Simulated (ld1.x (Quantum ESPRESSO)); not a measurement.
**neon RRKJ: all-electron and pseudo phase curves**

neon, norm-conserving RRKJ (Kleinman–Bylander form), made with ld1.x (Quantum ESPRESSO) 7.5 (LDA (PZ), non-relativistic). Core none, reference 1s2 2s2 2p4 (charge +2). Waves: 2p (bound): rc 1.05 bohr; 3d channel at 0.3 Ry: rc 1.10 bohr; 1s (bound): rc 0.30 bohr. Local part: the s channel. Core correction: none. rho0 = 0.02.

Occupied shells without a wave of their own: 2s. They enter only through the test configuration that unscreens the potential.

The phase is arctan(r·u′/u) with u = r·R(r), unwrapped; energies in Ry, scanned from -66 to 5 Ry. A pole is an energy at which the radial function vanishes at the test radius. The pseudo phase is shifted by a multiple of π to meet the all-electron one at the reference energy, and phase errors are pseudo minus all-electron; the curves can meet again beyond the range given. Levels narrower than the energy grid can be missing from the lists of poles.

Q: For each channel, where are the poles, and over which energies does the pseudopotential scatter like the atom?

A:

| channel | radius (bohr) | reference energy (Ry) | poles, all-electron | poles, pseudo | unbroken range about the reference energy with phases within 0.05 rad | phase error 1 Ry above the reference energy (rad) |
| --- | --- | --- | --- | --- | --- | --- |
| s | 1.20 | -64.33 | -3.14 | -2.66 | below -8.1 | +0.000 |
| p | 1.20 | -4.04 | -2.01 | -1.99 | below 4.7 | +0.001 |
| d | 1.20 | 0.30 | none | none | the whole range | +0.000 |

A Bessel basis up to 400 Ry misses an occupied level by 4.69 Ry, so cutoffs and ghosts were not judged. The potential misses its own reference levels by up to 3.2 eV, so it is not fit for use.

Phases in the p channel:

| E (Ry) | all-electron | pseudo |
| --- | --- | --- |
| -66.00 | 1.465 | 1.465 |
| -62.40 | 1.462 | 1.462 |
| -58.80 | 1.459 | 1.459 |
| -55.20 | 1.455 | 1.455 |
| -51.60 | 1.450 | 1.450 |
| -48.00 | 1.446 | 1.446 |
| -44.40 | 1.440 | 1.440 |
| -40.80 | 1.434 | 1.434 |
| -37.20 | 1.427 | 1.427 |
| -33.60 | 1.419 | 1.419 |
| -30.00 | 1.409 | 1.409 |
| -26.40 | 1.396 | 1.396 |
| -22.80 | 1.380 | 1.380 |
| -19.20 | 1.359 | 1.359 |
| -15.60 | 1.327 | 1.327 |
| -12.00 | 1.274 | 1.274 |
| -8.40 | 1.145 | 1.147 |
| -4.80 | -0.136 | -0.133 |
| -1.20 | -1.653 | -1.649 |
| 2.40 | -1.899 | -1.882 |

Cost: the run behind this needed 1.2 s of wall time on one thread (processor not recorded).
